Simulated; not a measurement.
All-electron atom: Ac3+ in [Xe] 4f14 5d9 6s2 6p6 6d1 (not the ground configuration). Method: scalar-relativistic Kohn-Sham, PBE, spin-polarised, spherical densities, point nucleus; open shells are filled with parallel spins first (spin-orbit coupling, left out, can overturn this in heavy ions); computed with a radial shooting solver on a logarithmic mesh with Libxc functionals.

Normalised radial functions P(r) = r R(r), r in bohr:

| r | 6p up | 6d down |
|---|---|---|
| 0.001207 | 0.0026 | 0.0000 |
| 0.001905 | 0.0054 | 0.0000 |
| 0.003029 | 0.0112 | 0.0001 |
| 0.004779 | 0.0226 | 0.0005 |
| 0.00754 | 0.0442 | 0.0015 |
| 0.0119 | 0.0804 | 0.0049 |
| 0.01877 | 0.1289 | 0.0147 |
| 0.02961 | 0.1613 | 0.0398 |
| 0.04672 | 0.1068 | 0.0902 |
| 0.07431 | -0.0865 | 0.1509 |
| 0.1172 | -0.2221 | 0.1276 |
| 0.185 | 0.0411 | -0.0716 |
| 0.2919 | 0.3124 | -0.2245 |
| 0.4605 | -0.1725 | 0.0484 |
| 0.7265 | -0.4199 | 0.3580 |
| 1.146 | 0.4309 | -0.0072 |
| 1.823 | 0.8647 | -0.6256 |
| 2.876 | 0.3787 | -0.6274 |
| 4.538 | 0.0449 | -0.2236 |
| 7.16 | 0.0009 | -0.0211 |

6p up: eigenvalue -44.955 eV, 4 radial nodes at r = 0.0622, 0.177, 0.411, 0.942 bohr, <r> = 1.86 bohr, 90 % of the charge inside 2.66 bohr. 6d down (empty): eigenvalue -22.325 eV, 3 radial nodes at r = 0.162, 0.438, 1.14 bohr, <r> = 2.60 bohr, 90 % of the charge inside 3.78 bohr.

The run behind this needed 0.38 s of wall time on one thread (processor not recorded).
